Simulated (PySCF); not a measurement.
# Calculated NMR parameters of C[C@H]1CC[Si]1(N)N

| Quantity | Value |
| --- | --- |
| Formula | C4H12N2Si |
| SMILES | C[C@H]1CC[Si]1(N)N |
| Point group of the computed structure | C1 |
| Degrees of unsaturation | 1 |
| Carbon signals | 4 |
| Proton signals | 8 |

Numbering as in the mapped SMILES `[CH3:1][C@H:2]1[CH2:3][CH2:4][Si:5]1([NH2:6])[NH2:7]`. Hydrogens are named by the atom that carries them. Ha(C3), Ha(C4) are cis to C1 on the ring; Hb(C3), Hb(C4) are trans to C1 on the ring.

Computed data (PySCF): coordinates at the GFN2-xTB level, NMR shieldings at PBE0/pcSseg-1/GIAO. Averaged over atoms made equivalent by symmetry, fast rotation or ring inversion, no solvent model, a single conformation, no relativistic terms.

δ = σ(ref) − σ, references computed at the same level: 1H, 13C, 29Si vs TMS; 15N vs NH3.

| carbon | δC, type | δH (multiplicity) | HMBC from (2–3 bonds) | span of the C tensor (ppm) |
| --- | --- | --- | --- | --- |
| C1 | 18.8, CH3 | 1.07 (d) | Hb(C3), H(C2), Ha(C3) | 34 |
| C2 | 39.4, CH | 1.96 (m) | Hb(C3), Hb(C4), Ha(C4), H(C1), Ha(C3) | 71 |
| C3 | 23.9, CH2 | Ha(C3) 0.83 (m); Hb(C3) 2.00 (m) | H(C2), Hb(C4), Ha(C4), H(C1) | 33 |
| C4 | 24.9, CH2 | Hb(C4) 1.45 (m); Ha(C4) 1.41 (m) | Hb(C3), H(C2), Ha(C3) | 61 |

Other nuclei:
```
atoms  nucleus                                       environment  δ (ppm)  σ (ppm)
H(N6)       1H               hydrogen on a nitrogen bonded to Si     0.52    31.19
H(N7)       1H               hydrogen on a nitrogen bonded to Si     0.41    31.31
  Si5     29Si  silicon bonded to 2 C, 2 N, in a 4-membered ring     -0.5    349.7
   N6      15N                        nitrogen bonded to Si, 2 H     26.5    241.3
   N7      15N                        nitrogen bonded to Si, 2 H     17.8    249.9
```

- Carbon types of the structure: 1 × CH, 2 × CH2, 1 × CH3, leaving 4 H on heteroatoms.
- δC 24.9: sp3 CH2 bonded to Si.
- δC 23.9: sp3 CH2 in a ring; a saturated carbon with 2 carbon neighbours and no heteroatom attached.
- δC 18.8: methyl carbon; aliphatic region, no heteroatom directly attached.
- δH 1.45, 1.41: hydrogen on an sp3 CH2 bonded to Si.
- δH 0.52, 0.41: hydrogen on a nitrogen bonded to Si; labile proton, position sensitive to the medium.

Exchangeable OH/NH protons stand at their gas-phase positions; hydrogen bonding in a real sample shifts them, mostly to higher δ. Shifts are as computed. Against solution values, carbons near 30 ppm lie about +3 ppm off and those near 130 ppm about +5 ppm. Of 1211 compounds with measured shifts, 218 miss one by over three times the rms of a fit or turn the order of signals round; such compounds aren't used in these exercises. Experimental scales use liquid or dissolved standards, which lie at an offset from isolated NH3 (liquid NH3: subtract about 20 ppm). Multiplicities follow the n + 1 count of equivalent neighbours, as no J values were calculated; m marks all less simple cases, F and P coupling included.

Time and hardware: the PBE0/pcSseg-1 NMR shielding run behind this (19 atoms in its input) took 1.9 min (wall time) on one thread of Intel Xeon at 2.5 GHz, with a peak memory of 0.88 GiB. The host was shared, so the time is rough.
